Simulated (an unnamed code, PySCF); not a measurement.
Species: Li2Cl2, charge 0, multiplicity 1. SMILES: [Cl-].[Cl-].[Li+].[Li+]
Coordinates optimised at B3LYP-D3(BJ)/def2-TZVP (unnamed code):
```xyz
4

Li     1.2826     0.0224    -0.0051
Cl    -0.0311     1.7799    -0.0067
Li    -1.2826    -0.0224     0.0051
Cl     0.0311    -1.7799     0.0067
```

Wanted: atomisation energy (electronic, to ground-state atoms), in eV. Correlated levels leave the core frozen unless marked. Open shells are spin-unrestricted. Spin-orbit coupling is left out. Non-relativistic. The coupled-cluster limit lacks core correlation, which all-electron functionals hold. CBS(X,Y): correlation extrapolated as X^-3; Hartree-Fock from the larger set. [CCSD(T)-MP2]/basis is that difference in the basis named.

| level | program | atomisation energy (eV) | minus last row | rough core time |
|---|---|---|---|---|
| HF-D4/def2-TZVPD | PySCF + dftd4 | 9.50 | -2.53 | - |
| r2SCAN/def2-TZVPD | unnamed code | 11.80 | -0.23 | under 20 s |
| r2SCAN-D4/def2-TZVPD | unnamed code + dftd4 | 11.82 | -0.21 | under 20 s |
| B3LYP/def2-TZVPD | unnamed code | 11.55 | -0.48 | under 20 s |
| PW6B95/def2-TZVPD | PySCF | 11.70 | -0.33 | - |
| MN15/def2-TZVPD | PySCF | 12.38 | 0.35 | - |
| MP2/CBS(def2-TZVPPD,def2-QZVPPD) | unnamed code | 12.21 | 0.18 | - |
| CCSD/def2-SVPD | unnamed code | 11.38 | -0.65 | - |
| RI-MP2/CBS(def2-TZVPPD,def2-QZVPPD)+[CCSD(T)-MP2]/def2-SVPD | unnamed code | 11.98 | -0.05 | under 20 s |
| CCSD(T)/CBS(def2-TZVPPD,def2-QZVPPD) | unnamed code | 12.03 | 0.00 | 40 s |

Core times are rough, on shared machines, summed over the molecules involved; a dash marks a level read off another run, or run on other hardware, by another program or under a memory cap.
